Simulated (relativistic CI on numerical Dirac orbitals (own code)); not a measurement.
Mc66+: q coefficients and field-shift factors

Computed by Dirac-Coulomb-Breit CI, KLI orbitals optimised for each configuration, derivatives by finite differences, unscaled Slater integrals, QED left out (own radial code, finite nucleus).

Configurations in the expansion (outside the closed core [Ar] 3d10 4p6): 4s²4d¹⁰4f³, 4s²4d¹⁰4f²5s, 4s²4d¹⁰4f5s², 4s²4d¹⁰4f²5p, 4s4d¹⁰4f⁴, 4s²4d¹⁰4f5s5p, 4s²4d¹⁰4f²5d, 4s²4d⁹4f²5s². Levels of other configurations are missing.

With x = (α/α₀)² − 1 an excitation energy changes as ω = ω₀ + qx; K = 2q/ω₀ is the relative enhancement. Terms are leading LS components, so labels can repeat. The field-shift factor is F = δν/δ⟨r²⟩ for the transition from the lowest level.

Lowest level 4s²4d¹⁰4f³ ⁴I°9/2.

| Level | ω₀ (cm⁻¹) | q (cm⁻¹) | F (GHz/fm²) |
| --- | --- | --- | --- |
| 4s²4d¹⁰4f³ ²D°3/2 | 93333 | 5698 | 9.38 |
| 4s²4d¹⁰4f³ ²F°5/2 | 152939 | 9973 | 16.8 |
| 4s²4d¹⁰4f³ ⁴I°11/2 | 392553 | 383800 | 181 |
| 4s²4d¹⁰4f³ ²G°9/2 | 437498 | 381300 | 183 |
| 4s²4d¹⁰4f³ ²K°13/2 | 470829 | 382600 | 188 |
| 4s²4d¹⁰4f³ ⁴F°5/2 | 476216 | 388500 | 189 |
| 4s²4d¹⁰4f³ ²G°7/2 | 478688 | 385300 | 188 |
| 4s²4d¹⁰4f³ ⁴S°3/2 | 479407 | 390100 | 189 |
| 4s²4d¹⁰4f³ ²L°15/2 | 510452 | 377600 | 190 |
| 4s²4d¹⁰4f³ ⁴G°7/2 | 524734 | 394000 | 195 |
| 4s²4d¹⁰4f³ ⁴D°5/2 | 547555 | 387600 | 195 |
| 4s²4d¹⁰4f³ ⁴D°1/2 | 548044 | 387600 | 195 |
| 4s²4d¹⁰4f³ ²I°11/2 | 548348 | 381500 | 194 |
| 4s²4d¹⁰4f³ ⁴D°3/2 | 548691 | 386400 | 195 |
| 4s²4d¹⁰4f³ ²H°9/2 | 589998 | 394400 | 202 |
| 4s²4d¹⁰4f³ ²F°7/2 | 734349 | 413600 | 222 |
| 4s²4d¹⁰4f³ ⁴I°13/2 | 817610 | 761500 | 362 |
| 4s²4d¹⁰4f³ ²H°9/2 | 868103 | 767600 | 368 |
| 4s²4d¹⁰4f³ ⁴I°15/2 | 878168 | 764200 | 369 |
| 4s²4d¹⁰4f³ ²H°11/2 | 880467 | 764900 | 369 |
| 4s²4d¹⁰4f³ ⁴F°7/2 | 885707 | 770000 | 370 |
| 4s²4d¹⁰4f³ ⁴S°3/2 | 898638 | 772600 | 372 |
| 4s²4d¹⁰4f³ ²D°5/2 | 926042 | 772300 | 375 |

At this charge energies of transitions that change n are usually good to better than 1 %, and those within a shell (Δn = 0) to a few per cent.

Problem. Which transition from the lowest level has the largest |K|?

Solution. 4s²4d¹⁰4f³ ⁴I°11/2 at 392553 cm⁻¹, K = 1.96.
